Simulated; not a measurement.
Consider the isomerisation: `CC=C([SiH3])[SiH3]` → `C[SiH]1C[SiH2]C1`.

Program: an electronic-structure code. Geometries: PBE0-D4/def2-TZVP. ΔE: electronic, gas phase. CCSD(T)/CBS adds triple-zeta CCSD(T) − MP2 to the extrapolated MP2 energy (def2 sets, frozen cores). Functionals use def2-TZVPP. B3LYP here is the variant with VWN-RPA as its local correlation; programs differ in this.

| level | ΔE (eV) |
| --- | --- |
| PBE-D4 | -1.47 |
| r2SCAN-D4 | -1.52 |
| B3LYP-D4 | -1.26 |
| ωB97X-V | -1.49 |
| B3LYP | -1.26 |
| MP2/def2-TZVPP | -1.50 |
| MP2/def2-QZVPP | -1.53 |
| SCS-MP2/def2-QZVPP | -1.37 |

Task: What does CCSD(T)/CBS give? (Estimate.)

Result: Computed: -1.42 eV. The listed levels differ from it by -0.05, -0.10, 0.16, -0.07, 0.16, -0.08, -0.11, 0.05 eV.

Largest T1 diagnostic among the species: 0.012.

From PBE to PBE0 (25 % exact exchange), in def2-TZVPP and without D4, ΔE moves by −0.10 eV. In def2-TZVPP, CCSD(T) changes the Hartree–Fock value by −0.27 eV (the triples alone add +0.00 eV) and MP2 changes it by −0.41 eV.

CCSD(T)/CBS has its own doubt, a few kJ/mol and more with outer-core shells, so smaller differences from it don't rank the levels.

Wall-clock times of runs on species here (15 atoms): PBE-D4/def2-TZVPP single point (2 runs), 3 to 3.9 s each; CCSD(T)/def2-TZVPP single point (2 runs), 9.5 to 21 min each. They ran on 4 threads of AMD EPYC 7B13 or Arm Neoverse V1. The hosts were shared, so the times are rough. The program was a development build.
